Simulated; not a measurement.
The same group exchange along the group Sc, Y.

Calculated with an electronic-structure code (gas phase, PBE0-D4/def2-TZVP geometries, no zero-point term in ΔE). CBS: MP2 limit from def2 TZ/QZ plus the TZ coupled-cluster correction, frozen cores. Functionals use def2-TZVPP. def2 core potentials past Kr. For Sc, Y outer-core shells are correlated without core-valence functions, which leaves a few kJ/mol of doubt a bond. Scalar relativity is left out up to krypton. Each species was taken in one conformer, which may not be the lowest.

```json
{"reaction": "`C[O][Sc]([CH3])[F]` + `CC(O)(F)F` → `[CH3][Sc]([F])[F]` + `COC(C)(O)F`", "PBE0-D4 (kcal/mol)": "-10.1", "CCSD/CBS(def2) (kcal/mol)": "-9.4", "r2SCAN-D4 (kcal/mol)": "-10.3", "HF/CBS(def2) (kcal/mol)": "-8.3"}
{"reaction": "`C[O][Y]([CH3])[F]` + `CC(O)(F)F` → `[CH3][Y]([F])[F]` + `COC(C)(O)F`", "PBE0-D4 (kcal/mol)": "-11.3", "CCSD/CBS(def2) (kcal/mol)": "-11.9", "r2SCAN-D4 (kcal/mol)": "-11.5", "HF/CBS(def2) (kcal/mol)": "-9.6"}
```

Problem. Give the CCSD(T)/CBS values in the same order. (Best estimate.)

Solution. Computed: -9.6, -12.2 kcal/mol.

Largest T1 diagnostic: 0.016, for `[CH3][Sc]([F])[F]`.

Wall times of runs on species here: PBE0-D4/def2-TZVP vibrational analysis (5 runs), 35 s to 3.2 min each. They ran on 2 to 4 threads of Arm Neoverse V1 or Arm Neoverse V2 (where recorded). Some shared hosts; development build.
